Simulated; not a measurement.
# Reading a saddle point

A first-order saddle point of AlBH₄OF₂, closed shell, PBE0-D4/def2-TZVP, with one imaginary mode of 85i cm⁻¹:

| atom | x (Å) | y (Å) | z (Å) |
| --- | --- | --- | --- |
| Al1 | -1.4150 | -0.0199 | -0.1423 |
| O2 | 0.5138 | -0.7978 | 0.0467 |
| H3 | -1.6789 | -0.6960 | -1.5628 |
| H4 | -2.1965 | -0.4970 | 1.1501 |
| B5 | 1.3288 | 0.2798 | 0.3756 |
| H6 | -0.7681 | 1.4552 | -0.1572 |
| F7 | 2.2143 | 0.7151 | -0.4899 |
| F8 | 1.2820 | 0.7405 | 1.5956 |
| H9 | 0.7197 | -1.1801 | -0.8158 |

Computed with an electronic-structure code (basis: def2-TZVPP and def2-QZVPP); correlated methods freeze the cores. Extrapolation: Hartree–Fock as exp(−7.88 √X), correlation as X^−2.97.

Which contacts change along the imaginary mode, and what lies on either side? (A judgement: the text doesn't fix the answer.)

The calculation gives: The step is AlH₃O ([OH][AlH2]) + BHF₂ ([F][BH][F]) → BHOF₂ ([OH][B]([F])[F]) + AlH₃ (still joined by a long Al–O bond), with the molecules in contact on both sides. Shortening one way: Al1–H6, O2–B5; lengthening the same way: Al1–O2, B5–H6.
| pair | one side (Å) | saddle (Å) | other side (Å) |
| --- | --- | --- | --- |
| Al1–H6 | 1.77 | 1.61 | 1.59 |
| O2–B5 | 1.53 | 1.39 | 1.37 |
| Al1–O2 | 1.85 | 2.09 | 2.08 |
| B5–H6 | 1.34 | 2.46 | 3.58 |

Which side is lower, and how far does the saddle lie above each? (To be estimated.)

The calculation gives: The side with Al1–O2, B5–H6 short is lower by 8.65 kcal/mol; the saddle lies 10.37 kcal/mol above it and 1.72 kcal/mol above the other (CCSD(T) at an estimated basis limit (MP2 extrapolated from triple and quadruple zeta, plus CCSD(T) − MP2 in triple zeta); electronic energies).

T1 diagnostic: at most 0.013.

Ligand swaps between two centres remove the fluorinated layer in thermal atomic layer etching, and scramble precursors in the gas phase.

Labels in which every atom is bracketed show which atoms are joined, not bond orders.

For scale, one of the runs: CCSD(T)/def2-TZVPP, 222 basis functions, launched by `dft run in.yaml --threads 4 --pin off --events-out ev --progress --plain --max-ram 9574MiB`. Hardware: 4 CPU threads of an Intel Xeon Platinum 8375C, shared host. Wall time 54 s; peak host memory 3.7 GiB.
